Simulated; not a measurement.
Saddle point of C₂H₈GaN, singlet (C₂H₈GaN ([CH3][Ga]([CH3])[NH2]) → CH₄GaN ([CH3][Ga][NH]) + CH₄; bonds formed: C2–H4; bonds broken: Ga1–C2, N3–H4), PBE0-D4/def2-TZVP structure:

Ga1  (-0.300, -0.575, -0.391)
C2  (0.518, 0.532, 1.427)
N3  (-0.508, -1.849, 0.798)
H4  (0.046, -0.740, 1.434)
C5  (-0.239, 0.547, -1.977)
H6  (1.494, 0.776, 0.996)
H7  (-0.148, 1.396, 1.338)
H8  (0.691, 0.403, 2.502)
H9  (-0.877, -2.789, 0.713)
H10  (-0.871, 1.425, -1.835)
H11  (-0.591, -0.005, -2.850)
H12  (0.785, 0.879, -2.156)
(Å)

Energies are electronic, without zero-point energy. Barriers and step energies count from the start structure reached by relaxing down the imaginary mode; all methods use the PBE0-D4 structures, on which another method's saddle can fall below an end. Basis: def2-TZVPP, with def2-QZVPP for the basis limit; cores frozen in the correlated methods. Filled d shells of the heavier atoms are correlated. The def2 sets are not built for correlating such inner shells, so the correlated values are less sure here. B3LYP uses VWN-RPA correlation. Extrapolation: Hartree–Fock as exp(−7.88 √X), correlation as X^−2.97.

```csv
method,barrier (kJ/mol),step energy (kJ/mol)
SPW92,265.2,205.2
PBE-D4,278.2,180.4
BLYP-D4,287.4,165.4
r2SCAN-D4,?,196.1
B97M-V,310.0,189.9
PBE0-D4,308.3,209.3
B3LYP-D4,311.6,191.2
r2SCAN0-D4,319.8,217.8
BHLYP-D4,?,221.7
CAM-B3LYP-D4,326.0,209.7
wB97X-V,329.4,217.1
wB97M-V,?,212.1
B2PLYP,312.7,188.2
PBE-QIDH,321.8,217.2
RPA on PBE,312.0,187.2
HF,395.9,241.0
MP2,309.0,194.4
CCSD,335.4,212.5
CCSD(T),318.7,200.2
```

Fill in the withheld barriers. (To be estimated.)

By the calculation: r2SCAN-D4 298.2; BHLYP-D4 345.6; wB97M-V 322.5 kJ/mol. Each is the energy of the saddle less that of the start structure, by the same method.

For comparison, the barrier by CCSD(T) at an estimated basis limit (MP2 extrapolated from triple and quadruple zeta, plus CCSD(T) − MP2 in triple zeta) is 317.9 kJ/mol.

The T1 diagnostic stays at or below 0.020.

Labels in which every atom is bracketed show which atoms are joined, not bond orders.

For scale, one of the runs: CCSD(T)/def2-TZVPP, 253 basis functions, launched by `dft run in.yaml --threads 8 --pin off --events-out ev --progress --plain --max-ram 19148MiB`. Time: 85 s of wall clock on 8 CPU threads of an AMD EPYC 7R43; the host was shared. Peak host memory: 5.7 GiB.
